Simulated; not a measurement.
Reactions of CH₄ClFGe (`[CH3][GeH]([F])[Cl]`).

Program: an electronic-structure code. Geometries: PBE0-D4/def2-TZVP. ΔE: electronic, gas phase. CBS: MP2 limit from def2 TZ/QZ plus the TZ coupled-cluster correction, frozen cores. This one scheme is used for every species. DFT in def2-TZVPP. Elements past krypton have def2 core potentials. For Br, Ge, I, Se outer-core shells are correlated without core-valence functions, which leaves a few kJ/mol of doubt a bond. Scalar relativity is left out up to krypton. One conformer a species, not always the lowest.

```json
{"reaction": "`[CH3][GeH]([F])[Cl]` + `B[Se]C` → `B[Se]CC` + `[F][GeH2][Cl]`", "PBE0-D4 (eV)": "0.48", "PBE-D4 (eV)": "0.47", "ωB97X-V (eV)": "0.47", "MP2/CBS(def2) (eV)": "0.50"}
{"reaction": "`[CH3][GeH]([F])[Cl]` + `N=C=O` → `[CH3][GeH]([F])[N]=C=O` + HCl", "PBE0-D4 (eV)": "0.32", "PBE-D4 (eV)": "0.36", "ωB97X-V (eV)": "0.28", "MP2/CBS(def2) (eV)": "0.24"}
{"reaction": "`[CH3][GeH]([F])[Cl]` + `OBCCl` → `[CH3][Ge]([OH])([F])[Cl]` + `BCCl`", "PBE0-D4 (eV)": "1.20", "PBE-D4 (eV)": "1.23", "ωB97X-V (eV)": "1.12", "MP2/CBS(def2) (eV)": "1.12"}
{"reaction": "`[CH3][GeH]([F])[Cl]` + H₂O → `[CH3][GeH]([OH])[Cl]` + H–F", "PBE0-D4 (eV)": "0.32", "PBE-D4 (eV)": "0.33", "ωB97X-V (eV)": "0.35", "MP2/CBS(def2) (eV)": "0.27"}
{"reaction": "`[CH3][GeH]([F])[Cl]` + `CC` → `C[CH2][GeH]([F])[Cl]` + CH₄", "PBE0-D4 (eV)": "0.00", "PBE-D4 (eV)": "-0.02", "ωB97X-V (eV)": "0.00", "MP2/CBS(def2) (eV)": "-0.03"}
{"reaction": "`[CH3][GeH]([F])[Cl]` + CH₃OH → `C[O][GeH]([F])[Cl]` + CH₄", "PBE0-D4 (eV)": "-0.38", "PBE-D4 (eV)": "-0.40", "ωB97X-V (eV)": "-0.45", "MP2/CBS(def2) (eV)": "-0.43"}
{"reaction": "`[CH3][GeH]([F])[Cl]` + HI → `[F][GeH]([Cl])[I]` + CH₄", "PBE0-D4 (eV)": "-0.86", "PBE-D4 (eV)": "-0.88", "ωB97X-V (eV)": "-0.80", "MP2/CBS(def2) (eV)": "-0.89"}
{"reaction": "`[CH3][GeH]([F])[Cl]` + `NCN` → `[NH2][GeH]([F])[Cl]` + `CCN`", "PBE0-D4 (eV)": "-0.36", "PBE-D4 (eV)": "-0.34", "ωB97X-V (eV)": "-0.40", "MP2/CBS(def2) (eV)": "-0.43"}
{"reaction": "`[CH3][GeH]([F])[Cl]` + H₂ → `[CH3][GeH2][Cl]` + H–F", "PBE0-D4 (eV)": "0.47", "PBE-D4 (eV)": "0.54", "ωB97X-V (eV)": "0.58", "MP2/CBS(def2) (eV)": "0.52"}
{"reaction": "`[CH3][GeH]([F])[Cl]` + HBr → `[F][GeH]([Cl])[Br]` + CH₄", "PBE0-D4 (eV)": "-0.85", "PBE-D4 (eV)": "-0.85", "ωB97X-V (eV)": "-0.82", "MP2/CBS(def2) (eV)": "-0.83"}
```

Problem. Give the CCSD(T)/CBS values in the same order. (Best estimate.)

Solution. Computed: 0.49, 0.24, 1.14, 0.30, -0.02, -0.42, -0.81, -0.41, 0.49, -0.79 eV.

Largest T1 diagnostic: 0.018, for `N=C=O`.

Wall-clock times of runs on species here (2 to 11 atoms): PBE-D4/def2-TZVPP single point (27 runs), 0.1 to 6.5 s each on 2 to 4 threads; PBE0-D4/def2-TZVPP single point (27 runs), 0.05 to 12 s each on 2 to 4 threads; wB97X-V/def2-TZVPP single point (27 runs), 0.15 to 15 s each on 2 to 4 threads; CCSD(T)/def2-TZVPP single point (27 runs), 0.1 s to 6.2 min each on 2 to 4 threads, plus one NVIDIA H100 GPU for 3 of the runs; PBE0-D4/def2-TZVP relaxation (26 runs), 0.15 s to 2.7 min each on 2 to 4 threads, plus one NVIDIA H100 GPU for 2 of the runs; PBE0-D4/def2-TZVP vibrational analysis (25 runs), 0.15 s to 4.4 min each on 2 to 4 threads, plus one NVIDIA H100 GPU for one of the runs. They ran on various AMD EPYC and Arm Neoverse processors (where recorded). Some hosts and some GPUs were shared with other jobs. The program was a development build.
